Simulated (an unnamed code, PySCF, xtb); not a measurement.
Pulling on the N5–H6 bond in H6InN (SMILES N.[InH3]) (multiplicity 1 held, fragments rigid). Energies count from the point at 1.014 Å.
Geometry at that point (charge 0, multiplicity 1):
```xyz
8

In    -0.3196    -0.0495     0.2361
H      0.5399    -0.8025     1.5501
H     -0.7235     1.6402     0.3527
H     -1.2110    -1.0539    -0.8723
N      1.6192     0.2510    -1.1964
H      1.3560     0.6955    -2.0691
H      2.0478    -0.6421    -1.4135
H      2.3147     0.8332    -0.7427
```

Restricted levels (R-, RO-) in cc, def2 and unpolarised 6-31G sets keep to the state of the molecule at rest. Unrestricted levels (U-) break spin symmetry where that is lower. Active spaces are followed from a long bond inwards. Curves can end on different states.

Correlated levels freeze the cores. Filled d and f shells under p-block atoms count as core. Rows in 3-21G carry no dispersion term and start afresh at each structure; the Pople sets are all-electron and without relativity.

Programs: unnamed code; PySCF for 3-21G rows; xtb for the GFN methods.  In def2 rows elements past Kr take small-core potentials, without spin–orbit coupling. The GFN methods have no spin term and hold the electronic entropy of 300 K.

```csv
level,energy at R = 3.245 Å (eV)
GFN2-xTB,5.278
R-HF/3-21G,9.611
R-PBE/def2-TZVPP,6.234
R-wB97X-V/def2-TZVPP,8.016
R-MP2/def2-TZVPP,6.381
U-CCSD/def2-TZVPP,5.222
"CASSCF(2,2)/def2-TZVPP",(withheld)
"FIC-MRCISD on CASSCF(2,2)/def2-TZVPP",5.172
"FIC-MRCISD+Q on CASSCF(2,2)/def2-TZVPP",5.234
```

Problem. Fill in the missing entries.

Solution. 
- CASSCF(2,2)/def2-TZVPP, energy at R = 3.245 Å (eV): 4.609

Doubts at one or more of the structures used: a restricted determinant that unrestricted orbitals would lower (R-HF/3-21G, R-PBE/def2-TZVPP, R-wB97X-V/def2-TZVPP, R-MP2/def2-TZVPP); a spin-contaminated determinant (U-CCSD/def2-TZVPP).
